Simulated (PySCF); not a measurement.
Structure problem from calculated spectra and properties.

Formula: C4H10N2O3Si.

* Dipole: 4.55 D [PBE0/pcSseg-1]
* 1H NMR: chemical shifts (computed TMS as zero) by class: 4.50 (2 H), 3.85 (6 H), 0.55 (2 H) ppm [GIAO PBE0/pcSseg-1]
* Rotational structure: rotational constants A, B, C: 1.567, 0.843, 0.698 GHz [GFN2-xTB]
* NMR, other nuclei: isotropic shieldings of nuclei other than C and H, by class: -40 (1 N), 250 (1 N), 295 (1 O), 314 (2 O), 418 (1 Si) ppm [GIAO PBE0/pcSseg-1]
* 13C NMR: chemical shifts (computed TMS as zero) by class: 121.9 (1 C), 52.8 (2 C), 50.8 (1 C) ppm [GIAO PBE0/pcSseg-1]

The electronic properties come from PySCF, for the isolated species, density fitting. Levels stand in brackets. Isolated species at its GFN2-xTB geometry (one conformer only). Each NMR value is the plain mean over a class of atoms that symmetry, rotation or inversion makes alike.

Task: Give a SMILES that accounts for the data.

Result: Numbering: `[CH3:1][O:2][Si:3]([NH2:4])([O:5][CH3:6])[O:7][CH2:8][C:9]#[N:10]`. Its formula, C4H10N2O3Si, gives 2 degrees of unsaturation: 0 rings and 2 π bonds in the structure found. 4 carbons fall into 3 classes; from least to most shielded: nitrile carbon [C9] (121.9 ppm), methoxy carbon [C1/C6] (52.8 ppm, 2 C), sp3 carbon bound to oxygen [C8] (50.8 ppm). Hydrogen classes from least to most shielded: 2 H on an sp3 carbon bound to oxygen, C8 (4.50 ppm), 6 H on 2 methoxy carbons, C1/C6 (3.85 ppm), 2 H on a silicon-bound nitrogen, N4 (0.55 ppm). The other shieldings belong to: -40 ppm, nitrile nitrogen [N10]; 250 ppm, silicon-bound nitrogen [N4]; 295 ppm, silyl ether oxygen [O7]; 314 ppm, silyl ether oxygen [O2/O5]; 418 ppm, oxygen-bound silicon [Si3]. The optimised geometry has point group C1 and is an asymmetric top. Structure: `CO[Si](OC)(N)OCC#N`. The assignments are read from this structure; whether some other isomer fits the data as well wasn't checked.

Timing: the PBE0/pcSseg-1 NMR shielding run behind this (20 atoms in its input) took 47 s (wall time) on one thread (processor not recorded).
